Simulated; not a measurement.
Program: an electronic-structure code.

Input:

```yaml
accuracy: low
crystal:
  lattice:
    - [8.1, 0.0, 0.0]
    - [0.0, 8.1, 0.0]
    - [0.0, 0.0, 8.1]
  atoms:
    - { symbol: Al, position: [0.48214526, -0.00543415, -0.02320988] }
    - { symbol: Al, position: [0.70883393, 0.26478278, 0.01184256] }
    - { symbol: Al, position: [0.73557101, 0.00120806, 0.247337] }
    - { symbol: Al, position: [-0.00119895, 0.02501498, -0.01271892] }
    - { symbol: Al, position: [0.25980593, 0.25851608, -0.00908196] }
    - { symbol: Al, position: [0.48732437, 0.53321033, -0.0201406] }
    - { symbol: Al, position: [0.72351267, 0.75247397, -0.01673169] }
    - { symbol: Al, position: [0.23428571, 0.004472, 0.2456233] }
    - { symbol: Al, position: [0.47235458, 0.25269986, 0.25843274] }
    - { symbol: Al, position: [0.74830265, 0.52784247, 0.27919376] }
    - { symbol: Al, position: [0.44925506, -0.02365398, 0.52800447] }
    - { symbol: Al, position: [0.72999002, 0.24249064, 0.50232692] }
    - { symbol: Al, position: [0.73988321, 0.03933461, 0.78646895] }
    - { symbol: Al, position: [-0.03150322, 0.51152272, 0.01135846] }
    - { symbol: Al, position: [0.22732671, 0.77272915, 0.02667361] }
    - { symbol: Al, position: [-0.00046539, 0.26432917, 0.2535813] }
    - { symbol: Al, position: [0.25293641, 0.50208948, 0.24702676] }
    - { symbol: Al, position: [0.45543656, 0.76023212, 0.2403836] }
    - { symbol: Al, position: [-0.01185861, 0.01552191, 0.49892942] }
    - { symbol: Al, position: [0.22574337, 0.24136846, 0.48301332] }
    - { symbol: Al, position: [0.47414592, 0.4777499, 0.50143823] }
    - { symbol: Al, position: [0.76578817, 0.79165579, 0.54383315] }
    - { symbol: Al, position: [0.20767735, -0.00427039, 0.73256565] }
    - { symbol: Al, position: [0.48364108, 0.25511054, 0.73294168] }
    - { symbol: Al, position: [0.74830704, 0.49885468, 0.75623004] }
    - { symbol: Al, position: [-0.00266505, 0.73408315, 0.26527698] }
    - { symbol: Al, position: [-0.00463992, 0.5145259, 0.52526647] }
    - { symbol: Al, position: [0.23131577, 0.73945027, 0.49809636] }
    - { symbol: Al, position: [-0.00684828, 0.2769738, 0.71528366] }
    - { symbol: Al, position: [0.22794986, 0.50267232, 0.78130395] }
    - { symbol: Al, position: [0.47419685, 0.72952489, 0.74729104] }
    - { symbol: Al, position: [0.00902045, 0.76730702, 0.79804029] }
    - { symbol: H, position: [0.56246081, 0.61662549, 0.37253713] }
basis:
  ecutwfc: 420.0
kpoints:
  mp_grid: { grid: [2, 2, 2] }
hamiltonian:
  xc: pbe
  dispersion: d3bj
scf:
  occupations: { method: fermi_dirac, width: 0.1 }
  lower_state_search: "off"
  max_iter: 94
md:
  timestep: -0.5
  n_steps: 25
  ensemble: nvt_langevin
  temperature: 1680.0
  initial_velocities: maxwell_boltzmann
  seed: 662707
  friction: 0.5
```

Run as:

```bash
$ dft run input.yaml --threads 2 --pin off --max-ram 5120MiB --backend cpu --events-out ev --progress --plain --runs-dir out
```

Question: What does the program answer?

Answer: The input was rejected before any iteration.

```
Error: invalid value for `md.timestep`: must be finite and > 0; got -0.5 fs
```

Run time: the PBE-D3(BJ) dynamics run behind this (33 atoms in its input) lasted 0.02 s of wall time on 2 threads of Arm Neoverse V1. The host was shared, so the time is rough. The program was a development build.
